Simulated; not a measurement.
Stepwise reaction of `C[Se][SiH]([Se]C)[Se]C` with hydrogen, as a gas-phase model of exchange steps in deposition or etching. ΔE in kJ/mol.

Calculated with an electronic-structure code (gas phase, PBE0-D4/def2-TZVP geometries, no zero-point term in ΔE). CBS: MP2 limit from def2 TZ/QZ plus the TZ coupled-cluster correction, frozen cores. This one scheme is used for every species. DFT in def2-TZVPP. B3LYP here is the variant with VWN-RPA as its local correlation; programs differ in this. For Se outer-core shells are correlated without core-valence functions, which leaves a few kJ/mol of doubt a bond. Scalar relativity is left out up to krypton. Each species was taken in one conformer, which may not be the lowest.

| step | reaction | PBE-D4 | B3LYP-D4 | ωB97M-V | CCSD(T)/CBS |
| --- | --- | --- | --- | --- | --- |
| 1 | `C[Se][SiH]([Se]C)[Se]C` + H₂ → `C[Se][SiH2][Se]C` + `C[SeH]` | 66.9 | 60.9 | 56.4 | 64.3 |
| 2 | `C[Se][SiH2][Se]C` + H₂ → `C[Se][SiH3]` + `C[SeH]` | 54.7 | 47.4 | 45.2 | 51.8 |
| 3 | `C[Se][SiH3]` + H₂ → SiH₄ + `C[SeH]` | 43.1 | 36.1 | 36.2 | 41.2 |

Q: By hand: ΔE of the 3 steps together at CCSD(T)/CBS.

A: (64.3) + (51.8) + (41.2) = 157.3 kJ/mol, or 52.4 kJ/mol a step.

In ΔE each step is lower than the one before. All are uphill at CCSD(T)/CBS. PBE-D4 differs from CCSD(T)/CBS by 1.9 to 2.9 kJ/mol a step. Only this route is followed, and other bonds may react first. Isolated molecules leave out the surface, adducts and barriers. Largest T1 diagnostic: 0.011.

Wall-clock times of runs on species here (2 to 17 atoms): PBE0-D4/def2-TZVPP single point (6 runs), 0.05 to 7 s each on 2 to 4 threads, plus one NVIDIA H100 GPU for 2 of the runs; PBE0-D4/def2-TZVP vibrational analysis (4 runs), 0.15 s to 4 min each on 2 threads. The processor was AMD EPYC 7R13 (where recorded). Some hosts and some GPUs were shared, and the program was a development build.
